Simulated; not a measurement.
Reactions of CH5Ga (`[CH3][GaH2]`).

Program: an electronic-structure code. Geometries: PBE0-D4/def2-TZVP. ΔE: electronic, gas phase. CBS: MP2 limit from def2 TZ/QZ plus the TZ coupled-cluster correction, frozen cores. This one scheme is used for every species. Functionals use def2-TZVPP. For As, Ga, Ge outer-core shells are correlated without core-valence functions, which leaves a few kJ/mol of doubt a bond. Scalar relativity is left out up to krypton. One conformer a species, not always the lowest. Close contacts that the SMILES don't draw, and that count in the energies: Ga···O 2.21 Å in `OC[CH2][GaH2]`.

```csv
reaction,B97M-V (kJ/mol),B2PLYP (kJ/mol),RPA@PBE/def2-TZVPP (kJ/mol),CCSD/CBS(def2) (kJ/mol),CCSD(T)/CBS(def2) (kJ/mol)
`[CH3][GaH2]` + `C=NC(=N)O` → `C=NC(=N)OC` + `[GaH3]`,69,77,69,82,82
`[CH3][GaH2]` + `OCC(F)(F)F` → `FC(F)(F)C[O][GaH2]` + CH₄,-98,-95,-94,-89,-91
`[CH3][GaH2]` + `B1CN1` → `[GaH2][N]1BC1` + CH₄,-92,-90,-89,-86,-87
`[CH3][GaH2]` + `CO[SiH](O)[SiH3]` → `O[SiH]([SiH3])[GaH2]` + `COC`,162,171,163,174,172
`[CH3][GaH2]` + `CCO` → `OC[CH2][GaH2]` + CH₄,-30,-25,-33,-27,-30
`[CH3][GaH2]` + `[AsH3]` → `[GaH2][AsH2]` + CH₄,-78,-81,-74,-79,-79
`[CH3][GaH2]` + H₂S → `[SH][GaH2]` + CH₄,-128,-124,-114,-119,-120
`[CH3][GaH2]` + `[OH][GeH2][OH]` → `C[O][GeH2][OH]` + `[GaH3]`,81,90,83,96,97
```

Largest T1 diagnostic: 0.015, for `C=NC(=N)O`.

Wall times of runs on species here (3 to 13 atoms): PBE0-D4/def2-TZVPP single point (20 runs), 0.25 to 4.8 s each; PBE0-D4/def2-TZVP vibrational analysis (20 runs), 1.7 s to 4.6 min each. They ran on 2 to 4 threads of various AMD EPYC, Arm Neoverse and Intel Xeon processors (where recorded). Some hosts were shared with other jobs. The program was a development build.
